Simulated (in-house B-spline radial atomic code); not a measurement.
Inner-shell binding energies (edges) and X-ray emission energies of free atoms and ions, as differences of relaxed hole-state energies with first-order Breit, QED and recoil terms, without correlation or multiplet splittings, in NIST's listed ground configurations. For neutral atoms such line energies lie within some 1 to 5 eV of tabulated X-ray lines (up to 20 eV for the heaviest). L2 = 2p1/2, L3 = 2p3/2, M4 = 3d3/2, M5 = 3d5/2, N7 = 4f7/2. A dash marks a subshell that is part filled or wasn't run, or a line left out. Computed with a B-spline radial code for spherical atoms: Dirac-Hartree-Fock, average of the configuration, finite nuclei.

| ion | configuration | L3 edge (eV) | M5 edge (eV) | L3-M5 (eV) | L2-M4 (eV) | M5-N7 (eV) |
| --- | --- | --- | --- | --- | --- | --- |
| Fr | [Rn] 7s1 | 15031.8 | 3003.22 | 12028.6 | 14768.7 | 2745.42 |
| Ra+ | [Rn] 7s1 | 15458.4 | 3121.66 | 12336.8 | 15233.5 | 2828.66 |
| Ac2+ | [Rn] 7s1 | 15893 | 3243.84 | 12649.1 | 15710.5 | 2913.17 |
| Th3+ | [Rn] 5f1 | 16327.6 | 3361.48 | 12966.1 | 16200.2 | - |

Timing: 23 timed runs behind this took 1.4 to 2.9 s of wall time each (median 1.9 s), on one thread (processor not recorded).
